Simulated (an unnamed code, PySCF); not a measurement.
Gas-phase reaction 2 R1 → P1, each structure at its B3LYP-D3(BJ)/def2-TZVP stationary point, reached from a drawn start (curvature not checked).
R1, H2O (SMILES O) (charge 0, multiplicity 1):
| atom | x (Å) | y (Å) | z (Å) |
|---|---|---|---|
| O | 0.0000 | 0.0000 | 0.3896 |
| H | 0.0000 | 0.7650 | -0.1949 |
| H | 0.0000 | -0.7650 | -0.1949 |
P1, H4O2 (SMILES O.O) (charge 0, multiplicity 1):
```tsv
atom	x (Å)	y (Å)	z (Å)
O	-1.0852	-0.2128	0.5708
H	-1.4644	0.6393	0.8129
H	-1.6875	-0.5912	-0.0794
O	1.4441	0.2792	-0.7526
H	0.6384	0.0674	-0.2543
H	2.1546	-0.1819	-0.2974
```

P less R. No zero-point or thermal terms. One arrangement of each flexible species, with no search for the lowest. No counterpoise correction.

Correlated levels freeze the cores. CBS(a, b) extrapolates the correlation energy as X⁻³ and adds the Hartree–Fock energy of set b.

The values were computed with the unnamed code (Gaussian basis) for Hartree–Fock, density functionals and correlated methods; PySCF for the D3/D4 terms. Each number belongs to the level named beside it.

| level | reaction energy (kcal/mol) |
|---|---|
| HF/aug-cc-pVQZ | -3.36 |
| PBE/def2-TZVPPD | -5.07 |
| BLYP/def2-TZVPPD | -4.13 |
| r2SCAN/def2-TZVPPD | -5.17 |
| B3LYP-D4/def2-TZVPPD | -5.13 |
| BHLYP-D4/def2-TZVPPD | -5.29 |
| SCS-MP2/aug-cc-pVQZ | (withheld) |
| CCSD/aug-cc-pVTZ | (withheld) |
| CCSD(T)/CBS(aug-cc-pVTZ, aug-cc-pVQZ) | (withheld) |

What belongs in the gaps?


- SCS-MP2/aug-cc-pVQZ, reaction energy (kcal/mol): -4.63
- CCSD/aug-cc-pVTZ, reaction energy (kcal/mol): -4.91
- CCSD(T)/CBS(aug-cc-pVTZ, aug-cc-pVQZ), reaction energy (kcal/mol): -5.02

The unnamed code is a quantum-chemistry and plane-wave program.
